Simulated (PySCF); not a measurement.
## C₆ coefficients of unlike pairs at PBE

Calculated with PySCF 2.14 from the dipole response of each species, C₆(A,B) = (3/π) ∫ α_A(iu) α_B(iu) du, in atomic units, from isotropic polarisabilities. For ions this is the dispersion term alone; charge-induced terms of lower order in 1/R come first.

| species | configuration | basis | relativity | α (bohr³) | C₆ (like pair) |
| --- | --- | --- | --- | --- | --- |
| Rn²⁺ | [Xe] 4f14 5d10 6s2 6p4 (3P) | aug-cc-pVQZ-PP with one added diffuse shell each of s, p, d, f, g type with ECP60MDF (8s8p6d4f3g) | core potential | 15.51 | 130.8 |
| S⁺ | [Ne] 3s2 3p3 (4S) | aug-cc-pV(D+d)Z (5s4p3d) | none | 11.03 | 55.34 |
| Ca²⁺ | [Ar] (1S) | x2c-QZVPPall with one added diffuse shell each of s, p, d, f type (12s8p5d4f) | spin-free X2C | 3.299 | 10.78 |
| Si³⁺ | [Ne] 3s1 (2S) | aug-cc-pVQZ-DK (7s6p4d3f2g) | spin-free X2C | 6.984 | 12.87 |

(1) Estimate C₆ for Ca²⁺ with S⁺.

No spin-orbit coupling is included, so Rn²⁺, close to jj coupling, stand for model states.

The other pairs:

| pair | C₆ |
| --- | --- |
| S⁺, Rn²⁺ | 84.38 |
| Si³⁺, S⁺ | 25.83 |
| Ca²⁺, Rn²⁺ | 36.44 |
| Si³⁺, Ca²⁺ | 9.842 |
| Si³⁺, Rn²⁺ | 38.56 |

Answers

(1) The integral gives 22.80. The combination rule 2 C_A C_B / (C_A α_B/α_A + C_B α_A/α_B) gives 22.69 and the geometric mean 24.43.
